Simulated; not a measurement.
Species: S4+. Configuration: [Ne] 3s1.75 4f0.25 (fractional occupations, a model configuration). Method: Dirac Kohn-Sham, LDA (Slater exchange, Perdew-Wang correlation), spin-unpolarised, spherical densities, finite nucleus; open shells fill j = l - 1/2 first; Fermi nuclear charge, rms radius 3.2611 fm; computed with a radial shooting solver on a logarithmic mesh with Libxc functionals.

Spin-orbit splittings of the eigenvalues, e(l+1/2) - e(l-1/2), with zeta = 2 splitting/(2l+1) and mean radii in bohr:

shell  occ.  splitting (eV)  zeta (eV)  <r> j=l-1/2  <r> j=l+1/2
2p        6           1.278     0.8523       0.4382       0.4404
4f     0.25       0.0006422  0.0001835        3.700        3.700

The run behind this took 0.05 s on one thread of Arm Neoverse V2. The host was shared with other jobs.
